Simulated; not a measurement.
A set of 12 reactions (group exchange), with CCSD(T)/CBS values in kJ/mol:

| reaction | ΔE |
| --- | --- |
| `CC1OCCCO1` + CH₃OH → `OCC1OCCCO1` + CH₄ | -27.6 |
| `CC([SeH])=C=N` + `CO[SiH2]F` → `F[SiH2]OC[SeH]` + `CC=C=N` | 1.2 |
| `[SiH3][SiH](S)[AsH2]` + CH₄ → `C[SiH]([SiH3])[AsH2]` + H₂S | 66.2 |
| `B[Se]C=O` + `CCO` → `B[Se]C(C)O` + `C=O` | 22.3 |
| `N=CF` + `BO` → `N=CBO` + H–F | -58.7 |
| `[CH3][AlH][SH]` + `Br/C=C/I` → `[SH][AlH][Br]` + `C/C=C/I` | -188.4 |
| `O[SiH2][SiH](F)Cl` + CH₄ → `C[SiH](Cl)[SiH2]O` + H–F | 130.7 |
| `NC1=C[SiH2]C1` + `[AlH3]` → `[AlH2][C]1=C[SiH2]C1` + NH₃ | -29.2 |
| `[NH2][In]([NH2])[SH]` + `O=CCCBr` → `[NH2][In]([SH])[Br]` + `NCCC=O` | -109.1 |
| `[AlH2][CH]1O[SiH2][SiH2]1` + `C#CC#C` → `C#CC#[C][AlH2]` + `C1O[SiH2][SiH2]1` | -72.4 |
| `[CH3][Sn]([F])([F])[SiH3]` + `COC(F)F` → `CCOC(F)F` + `[F][SnH]([F])[SiH3]` | 33.4 |
| `C[Si](C)(P)Cl` + `C#N` → `C[Si](C)(Cl)C#N` + PH₃ | -22.5 |

Program: an electronic-structure code. Geometries: PBE0-D4/def2-TZVP. ΔE: electronic, gas phase. CBS: MP2 limit from def2 TZ/QZ plus the TZ coupled-cluster correction, frozen cores. This one scheme is used for every species. Double bonds are as drawn, so ΔE can hold a change between cis and trans. DFT in def2-TZVPP. def2 core potentials past Kr. For As, Br, I, In, Se, Sn outer-core shells are correlated without core-valence functions, which leaves a few kJ/mol of doubt a bond. Scalar relativity is left out up to krypton. Each species was taken in one conformer, which may not be the lowest.

Give the mean, mean absolute and largest difference (level minus CCSD(T)/CBS, kJ/mol) for: r2SCAN-D4, PBE0-D4, B2PLYP, PBE, r2SCAN, PBE0, HF/def2-TZVPP, MP2/def2-TZVPP, SCS-MP2/def2-TZVPP, CCSD/def2-TZVPP, HF/def2-QZVPP, HF/CBS(def2), MP2/CBS(def2), CCSD/CBS(def2). (Best estimate.)

The program gave:
```
             level  mean  mean absolute  largest
         r2SCAN-D4   3.7            6.9     20.7
           PBE0-D4   2.4            6.1     16.4
            B2PLYP   2.7            6.3     16.4
               PBE   5.4            6.9     20.8
            r2SCAN   3.8            7.4     21.6
              PBE0   2.5            6.2     17.6
     HF/def2-TZVPP  -2.1           15.5    -32.5
    MP2/def2-TZVPP   1.2            2.8      8.7
SCS-MP2/def2-TZVPP   1.2            4.1     -8.6
   CCSD/def2-TZVPP  -0.4            3.4      7.8
     HF/def2-QZVPP  -1.8           15.7    -31.8
      HF/CBS(def2)  -1.8           15.8    -31.7
     MP2/CBS(def2)   0.9            2.4      5.7
    CCSD/CBS(def2)  -0.8            1.9     -4.3
```

The largest T1 diagnostic in the set is 0.016, for `B[Se]C=O` (customary mark 0.02).

CCSD(T)/CBS is a level of theory with its own doubt, and the functionals carry their triple-zeta basis error, so these figures describe this set and don't rank the functionals.

Wall times of runs on species here (2 to 18 atoms): PBE0-D4/def2-TZVPP single point (45 runs), 0.15 to 11 s each on 2 to 4 threads, plus one NVIDIA H100 GPU for 2 of the runs; CCSD(T)/def2-QZVPP single point (13 runs), 0.75 s to 5.7 min each on 2 to 4 threads, plus one NVIDIA H100 GPU for one of the runs; PBE0-D4/def2-TZVP relaxation (45 runs), 0.6 s to 4.2 min each on 2 to 4 threads, plus one NVIDIA H100 GPU for 4 of the runs; PBE0-D4/def2-TZVP vibrational analysis (33 runs), 1.2 s to 4.1 min each on 2 to 4 threads, plus one NVIDIA H100 GPU for one of the runs. They ran on various AMD EPYC, Arm Neoverse and Intel Xeon processors (where recorded). Some hosts and some GPUs were shared, and the program was a development build.
